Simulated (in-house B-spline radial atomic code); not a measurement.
The outermost shell (largest non-relativistic mean radius) with and without relativity; Dirac values are averaged over j. Computed with an all-electron radial atomic-structure program (B-spline basis): non-relativistic Hartree-Fock and Dirac-Hartree-Fock, averages of the configuration (point nuclei without relativity, finite nuclei with it).

For ions that NIST doesn't list, the configuration is carried over from the isoelectronic series.

| ion | configuration | outermost shell | radius non-relativistic (bohr) | radius Dirac (bohr) | radius change (%) | level non-relativistic (eV) | level Dirac (eV) | spin-orbit splitting (eV) |
| --- | --- | --- | --- | --- | --- | --- | --- | --- |
| Cl3+ | [Ne] 3s2 3p2 | 3p | 1.5277 | 1.5267 | -0.068286 | -51.873 | -51.877 | 0.17873 |
| K3+ | [Ne] 3s2 3p4 | 3p | 1.3018 | 1.3004 | -0.10428 | -62.507 | -62.522 | 0.33555 |
| Ti3+ | [Ar] 3d1 | ? | ? | ? | ? | ? | ? | ? |
| V3+ | [Ar] 3d2 | 3d | 1.1635 | 1.168 | 0.39192 | -46.080 | -45.83 | 0.072111 |
| Cu3+ | [Ar] 3d8 | 3d | 0.84224 | 0.84555 | 0.39251 | -60.930 | -60.513 | 0.35443 |
| Rh3+ | [Kr] 4d6 | 4d | 1.352 | 1.3625 | 0.77906 | -47.210 | -46.591 | 0.49129 |
| Xe3+ | [Kr] 4d10 5s2 5p3 | 5p | 2.0502 | 2.0259 | -1.1846 | -41.528 | -41.842 | 1.7119 |
| Eu3+ | [Xe] 4f6 | ? | ? | ? | ? | ? | ? | ? |
| Po3+ | [Xe] 4f14 5d10 6s2 6p1 | 6p | 2.4712 | 2.3824 | -3.5938 | -33.632 | -34.542 | 3.5354 |
| Ra3+ | [Xe] 4f14 5d10 6s2 6p5 | 6p | 2.0679 | 1.994 | -3.5711 | -43.129 | -44.402 | 6.7238 |
| Ac3+ | [Xe] 4f14 5d10 6s2 6p6 | 6p | 1.9921 | 1.9205 | -3.5924 | -45.547 | -46.936 | 7.7046 |
| Es3+ | [Rn] 5f10 | 6p | 1.6844 | 1.5626 | -7.2324 | -54.608 | -60.264 | 16.274 |
| Cn3+ | [Rn] 5f14 6d7 7s2 | ? | ? | ? | ? | ? | ? | ? |
| Fl3+ | [Rn] 5f14 6d10 7s1 | 7s | 2.6534 | 2.0443 | -22.954 | -32.616 | -45.114 | - |

(1) Fill in the row of Ti3+.

(2) Fill in the row of Eu3+.

(3) Fill in the row of Cn3+.

Results:

(1) outermost shell: 3d; radius non-relativistic (bohr): 1.2477; radius Dirac (bohr): 1.2527; radius change (%): 0.39841; level non-relativistic (eV): -43.350; level Dirac (eV): -43.121; spin-orbit splitting (eV): 0.050527.

(2) outermost shell: 5p; radius non-relativistic (bohr): 1.6038; radius Dirac (bohr): 1.5664; radius change (%): -2.3316; level non-relativistic (eV): -55.987; level Dirac (eV): -57.262; spin-orbit splitting (eV): 4.4557.

(3) outermost shell: 7s; radius non-relativistic (bohr): 2.6764; radius Dirac (bohr): 2.1393; radius change (%): -20.069; level non-relativistic (eV): -32.583; level Dirac (eV): -42.647.

Timing: 28 timed runs behind this took 0.03 to 1.9 s of wall time each (median 0.45 s), on one thread (processor not recorded).
